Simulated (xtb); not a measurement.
F$_{6}$Ru, triplet, at a GFN2-xTB geometry (such geometries of metal compounds can be far from the true shape), atoms displaced at random by about 0.02 Å a coordinate.

Here is a job for xtb.
```
$ xtb mol.xyz --gfn 2 --uhf 2 --opt --json

# file mol.xyz
7

Ru    -0.00432142     0.01285200    -0.00355372
F      1.07557729    -0.48184655    -1.41087035
F     -1.15920364     0.42627454     1.40365283
F     -1.13658406     0.82987586    -1.18199956
F     -0.91352849    -1.58281086    -0.24209421
F      0.87615675     1.56837392     0.19539977
F      1.16305452    -0.82987678     1.20147689
```

Task: What is the computed dipole moment (GFN2-xTB (xtb))?

Result: 0.00 D

Task: Give the total energy at the end of the optimisation at the level GFN2-xTB.

Result: -31.5701 Eh
